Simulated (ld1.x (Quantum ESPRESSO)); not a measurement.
## PBEsol ultrasoft dataset for Es, fully relativistic all-electron reference.

| Property | Result |
| --- | --- |
| Element | einsteinium (Es) |
| Generator | ld1.x (Quantum ESPRESSO) 7.5 |
| Type | ultrasoft |
| Functional | PBEsol |
| Relativity | fully relativistic |
| Frozen core | [Xe] 4f14 5d10 6s2 |
| Valence charge | 19 |
| Reference configuration | 5f11 6p6 6d0 7s1.5 7p0.5 |
| Partial waves | 7s (bound): rcut 3.30, rcutus 3.55 bohr; 7s channel at 2.25 Ry: rcut 3.30, rcutus 3.55 bohr; 6p (bound): rcut 2.45, rcutus 2.95 bohr; 7p (bound): rcut 2.45, rcutus 2.95 bohr; 6d (bound, empty): rcut 2.15, rcutus 2.65 bohr; 6d channel at 0.3 Ry: rcut 2.15, rcutus 2.65 bohr; 5f (bound): rcut 0.75, rcutus 0.95 bohr; 5f channel at -0.1 Ry: rcut 0.75, rcutus 0.95 bohr |
| Local potential | all-electron potential smoothed inside 1.70 bohr (lloc = -1) |
| Core correction | none |
| Augmentation charge | PSQ, inside the norm-conserving radii |

Open shells are filled in proportion to 2j + 1 (rel_dist='average').

All-electron outer shells of the reference configuration (PBEsol, scalar-relativistic, ld1.x):

```json
{"shell": "5d", "level (eV)": "-132.39", "outermost node (bohr)": "0.38", "outermost maximum (bohr)": "0.69"}
{"shell": "6s", "level (eV)": "-59.25", "outermost node (bohr)": "0.67", "outermost maximum (bohr)": "1.17"}
{"shell": "6p", "level (eV)": "-25.58", "outermost node (bohr)": "0.77", "outermost maximum (bohr)": "1.43"}
{"shell": "5f", "level (eV)": "-5.53", "outermost node (bohr)": "0.38", "outermost maximum (bohr)": "0.84"}
{"shell": "7s", "level (eV)": "-4.64", "outermost node (bohr)": "1.53", "outermost maximum (bohr)": "3.17"}
{"shell": "6d", "level (eV)": "-1.31", "outermost node (bohr)": "0.93", "outermost maximum (bohr)": "2.35"}
{"shell": "7p", "level (eV)": "-1.27", "outermost node (bohr)": "2.01", "outermost maximum (bohr)": "4.92"}
```

Calculated quality:

| Quantity | Value |
| --- | --- |
| Configuration tests | test run stopped at test 3 of 7 (negative norm?), 1 before it not solved; not counted: 5f11 6p6 6d0 7s2 7p0 (solver errors, printed error -3102 eV) |
| Lowest eigenvalue of the overlap operator | -0.35 (p3/2 channel); it is negative, so in a basis up to 400 Ry S is not positive definite and the file is unfit for use |
| Density cutoff estimated by the generator | 945 Ry |

The ghost test of this file was not conclusive. Its overlap operator is not positive definite in a basis up to 400 Ry (lowest eigenvalue s -0.12, p3/2 -0.35), so the file is unfit for use: the generalised eigenproblem breaks down once the basis is large enough, and its test numbers describe a broken file.

Generation and tests took about 4.7 s on one core of a shared server CPU.
